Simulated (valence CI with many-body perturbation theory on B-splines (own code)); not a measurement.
# E1 transitions of Mt76+

Computed by relativistic CI+MBPT: five valence electrons over a frozen Dirac-Fock core [Ar] 3d10, radial functions for each j: 11 s, 11 p, 10 d, 8 f, 5 g, 2 h, with the one-electron correlation potential Σ1, the two-electron term Σ2, the three-electron term Σ3, Breit, model QED; selected CI, second order for the rest, scaled by the run's own slope (own B-spline code, finite nucleus).

No measured spectrum was set against this ion. As an estimate, large intervals hold to a few tenths of a per cent, small ones and those within an open d or f shell to about a per cent. Among the levels kept, up to 2200 cm⁻¹ of a level comes from second order outside the variational space, and about a tenth of that is noise between levels of different J, which matters for small intervals.

Lines 1 to 50 of 600 in falling wavelength, among levels below 17128 × 10³ cm⁻¹, chosen from the strongest by gf and those to the six lowest levels. Wavelengths and rates use the calculated energies. Electric multipoles are in the length gauge with retardation, E1 and E2 with the static RPA response of the core. Weak lines are less certain than strong ones. Lines between different terms over intervals too small for the method are left out, as are lines whose strength nearly cancels. Where a level lies close to another of its J and parity, the split of strength between their lines is uncertain. The highest levels of a list are the least certain.

Levels are named by their leading jj configuration (3d3/2^4 stands for four electrons in 3d with j = 3/2), which in mixed levels can hold well under half, so a name can repeat and another be missing. Letters in brackets count levels of one name in rising energy.

| λ vac (nm) | Upper | Lower | A (s⁻¹) | S (a.u.) |
| --- | --- | --- | --- | --- |
| 12.36 | (4s^2 4p1/2^2 5p1/2) J=1/2 | (4s^2 4p1/2^2 5s) J=1/2 | 4.46e+10 | 8.32e-02 |
| 7.338 | (4s 4p1/2^2 4d3/2^2) J=5/2 | (4s^2 4p1/2 4d3/2^2) J=3/2 | 2.57e+10 | 3.01e-02 |
| 7.261 | (4s 4p1/2^2 4d3/2 4f7/2) J=9/2 [a] | (4s^2 4p1/2 4d3/2 4f7/2) J=7/2 [b] | 1.40e+10 | 2.64e-02 |
| 7.170 | (4s 4p1/2^2 4d3/2 4f5/2) J=9/2 | (4s^2 4p1/2 4d3/2 4f5/2) J=7/2 [b] | 2.92e+10 | 5.32e-02 |
| 6.971 | (4s 4p1/2^2 4p3/2 4d3/2) J=7/2 | (4s^2 4p1/2 4p3/2 4d3/2) J=5/2 [b] | 2.71e+10 | 3.62e-02 |
| 6.922 | (4s 4p1/2^2 4d3/2 4f7/2) J=11/2 | (4s^2 4p1/2 4d3/2 4f7/2) J=9/2 [b] | 4.23e+10 | 8.32e-02 |
| 6.920 | (4s 4p1/2^2 4d3/2 4f5/2) J=7/2 [b] | (4s^2 4p1/2 4d3/2 4f5/2) J=5/2 [b] | 3.42e+10 | 4.48e-02 |
| 6.863 | (4s 4p1/2^2 4d3/2 4f7/2) J=7/2 [b] | (4s^2 4p1/2 4d3/2 4f7/2) J=7/2 [b] | 1.98e+10 | 2.53e-02 |
| 6.861 | (4s 4p1/2^2 4d3/2 4d5/2) J=9/2 | (4s^2 4p1/2 4p3/2 4f5/2) J=7/2 [b] | 2.92e+10 | 4.66e-02 |
| 6.800 | (4s 4p1/2^2 4d3/2 4f7/2) J=9/2 [b] | (4s^2 4p1/2 4d3/2 4f7/2) J=9/2 [b] | 1.59e+10 | 2.47e-02 |
| 6.775 | (4s 4p1/2 4p3/2^2 4d3/2) J=9/2 | (4s^2 4p3/2^2 4d3/2) J=7/2 | 3.62e+10 | 5.56e-02 |
| 6.724 | (4s 4p1/2^2 4d3/2 4f7/2) J=3/2 | (4s^2 4p1/2 4d3/2 4f7/2) J=5/2 [b] | 3.82e+10 | 2.29e-02 |
| 6.593 | (4s 4p1/2^2 4p3/2 4f5/2) J=9/2 | (4s^2 4p1/2 4d3/2 4d5/2) J=7/2 [b] | 4.02e+10 | 5.68e-02 |
| 6.492 | (4s 4p1/2^2 4p3/2 4d5/2) J=9/2 | (4s^2 4p1/2 4p3/2 4d5/2) J=9/2 | 2.94e+10 | 3.97e-02 |
| 6.420 | (4s 4p1/2^2 4p3/2 4f7/2) J=11/2 | (4s^2 4p1/2 4p3/2 4f7/2) J=11/2 | 3.30e+10 | 5.17e-02 |
| 6.366 | (4s 4p1/2^2 4p3/2 4d5/2) J=7/2 [a] | (4s^2 4p1/2 4p3/2 4d5/2) J=5/2 [b] | 2.49e+10 | 2.54e-02 |
| 6.363 | (4s 4p1/2^2 4d3/2 4f5/2) J=5/2 [a] | (4s^2 4p1/2 4d3/2 4f5/2) J=3/2 [a] | 3.60e+10 | 2.75e-02 |
| 6.355 | (4s 4p1/2^2 4d5/2^2) J=9/2 | (4s^2 4p1/2 4d5/2^2) J=9/2 | 3.48e+10 | 4.41e-02 |
| 6.346 | (4s 4p1/2^2 4p3/2^2) J=5/2 | (4s^2 4p1/2 4p3/2^2) J=5/2 | 3.27e+10 | 2.48e-02 |
| 6.302 | (4s 4p1/2^2 4p3/2 4f7/2) J=9/2 [a] | (4s^2 4p1/2 4p3/2 4f7/2) J=9/2 [b] | 2.69e+10 | 3.32e-02 |
| 6.263 | (4s 4p1/2^2 4d5/2^2) J=9/2 | (4s^2 4p1/2 4d5/2^2) J=7/2 | 5.57e+10 | 6.75e-02 |
| 6.256 | (4s 4p1/2^2 4p3/2 4f7/2) J=9/2 [a] | (4s^2 4p1/2 4p3/2 4f7/2) J=7/2 [b] | 2.69e+10 | 3.25e-02 |
| 6.227 | (4s 4p1/2 4p3/2^2 4d3/2) J=7/2 [b] | (4s^2 4p3/2^2 4d3/2) J=5/2 | 2.45e+10 | 2.34e-02 |
| 6.216 | (4s 4p1/2^2 4d3/2^2) J=3/2 | (4s^2 4p1/2 4d3/2^2) J=5/2 | 6.76e+10 | 3.20e-02 |
| 6.202 | (4s 4p1/2^2 4d3/2 4f7/2) J=7/2 [a] | (4s^2 4p1/2 4d3/2 4f7/2) J=5/2 [a] | 2.38e+10 | 2.24e-02 |
| 6.195 | (4s 4p1/2^2 4d3/2 4f5/2) J=3/2 [a] | (4s^2 4p1/2 4d3/2 4f5/2) J=5/2 [a] | 6.40e+10 | 3.00e-02 |
| 6.192 | (4s 4p1/2^2 4p3/2 4f7/2) J=11/2 | (4s^2 4p1/2 4p3/2 4f7/2) J=9/2 [a] | 6.24e+10 | 8.78e-02 |
| 6.189 | (4s 4p1/2^2 4d5/2^2) J=5/2 | (4s^2 4p1/2 4d5/2^2) J=5/2 | 4.58e+10 | 3.21e-02 |
| 6.187 | (4s 4p1/2^2 4d3/2 4d5/2) J=7/2 [a] | (4s^2 4p1/2 4d3/2 4d5/2) J=5/2 [a] | 2.25e+10 | 2.10e-02 |
| 6.175 | (4s 4p1/2^2 4p3/2 4f5/2) J=9/2 | (4s^2 4p1/2 4p3/2 4f5/2) J=9/2 | 3.92e+10 | 4.56e-02 |
| 6.175 | (4s 4p1/2^2 4d3/2 4f5/2) J=3/2 [b] | (4s^2 4p1/2 4d3/2 4f5/2) J=1/2 | 4.96e+10 | 2.30e-02 |
| 6.170 | (4s 4p1/2^2 4p3/2 4d5/2) J=9/2 | (4s^2 4p1/2 4p3/2 4d5/2) J=7/2 [a] | 5.25e+10 | 6.09e-02 |
| 6.149 | (4s 4p1/2^2 4d3/2 4f7/2) J=5/2 [a] | (4s^2 4p1/2 4d3/2 4f7/2) J=3/2 | 4.01e+10 | 2.76e-02 |
| 6.146 | (4s 4p1/2^2 4p3/2 4f7/2) J=7/2 [a] | (4s^2 4p1/2 4p3/2 4f7/2) J=5/2 [a] | 4.75e+10 | 4.35e-02 |
| 6.143 | (4s 4p1/2^2 4p3/2 4d5/2) J=5/2 [a] | (4s^2 4p1/2 4p3/2 4d5/2) J=5/2 [a] | 4.12e+10 | 2.83e-02 |
| 6.136 | (4s 4p1/2^2 4d5/2^2) J=5/2 | (4s^2 4p1/2 4d5/2^2) J=3/2 | 5.32e+10 | 3.64e-02 |
| 6.115 | (4s 4p1/2^2 4p3/2 4f7/2) J=7/2 [a] | (4s^2 4p1/2 4p3/2 4f7/2) J=7/2 [a] | 2.92e+10 | 2.63e-02 |
| 6.104 | (4s 4p1/2^2 4p3/2 4f7/2) J=9/2 [a] | (4s^2 4p1/2 4p3/2 4f7/2) J=7/2 [a] | 3.20e+10 | 3.60e-02 |
| 6.100 | (4s 4p1/2^2 4d3/2 4d5/2) J=5/2 [a] | (4s^2 4p1/2 4d3/2 4d5/2) J=5/2 [a] | 3.52e+10 | 2.37e-02 |
| 6.097 | (4s 4p1/2^2 4p3/2 4f5/2) J=5/2 [a] | (4s^2 4p1/2 4p3/2 4f5/2) J=7/2 [a] | 3.46e+10 | 2.32e-02 |
| 6.094 | (4s 4p1/2 4p3/2^3) J=5/2 | (4s^2 4p3/2^3) J=3/2 | 5.05e+10 | 3.39e-02 |
| 6.094 | (4s 4p1/2^2 4d3/2 4d5/2) J=7/2 [a] | (4s^2 4p1/2 4d3/2 4d5/2) J=7/2 [a] | 4.10e+10 | 3.66e-02 |
| 6.092 | (4s 4p1/2^2 4p3/2 4f5/2) J=7/2 [a] | (4s^2 4p1/2 4p3/2 4f5/2) J=7/2 [a] | 3.73e+10 | 3.33e-02 |
| 6.090 | (4s 4p1/2^2 4p3/2 4f5/2) J=7/2 [a] | (4s^2 4p1/2 4p3/2 4f5/2) J=5/2 [a] | 2.57e+10 | 2.29e-02 |
| 6.090 | (4s 4p1/2^2 4p3/2 4d3/2) J=5/2 [a] | (4s^2 4p1/2 4p3/2 4d3/2) J=5/2 [a] | 4.16e+10 | 2.78e-02 |
| 6.089 | (4s 4p1/2^2 4p3/2 4f7/2) J=3/2 | (4s^2 4p1/2 4p3/2 4f7/2) J=5/2 [b] | 7.29e+10 | 3.25e-02 |
| 6.085 | (4s 4p1/2^2 4d3/2 4f5/2) J=5/2 [a] | (4s^2 4p1/2 4d3/2 4f5/2) J=5/2 [a] | 5.08e+10 | 3.39e-02 |
| 6.083 | (4s 4p1/2^2 4p3/2 4d3/2) J=7/2 | (4s^2 4p1/2 4p3/2 4d3/2) J=7/2 | 4.34e+10 | 3.86e-02 |
| 6.076 | (4s 4p1/2^2 4p3/2 4f7/2) J=5/2 [a] | (4s^2 4p1/2 4p3/2 4f7/2) J=7/2 [b] | 3.05e+10 | 2.03e-02 |
| 6.069 | (4s 4p1/2^2 4d3/2 4f7/2) J=9/2 [a] | (4s^2 4p1/2 4d3/2 4f7/2) J=7/2 [a] | 3.60e+10 | 3.97e-02 |

The run behind this took 8.8 min of wall time on one thread of Arm Neoverse N1. The host was shared with other jobs, which can slow a run.
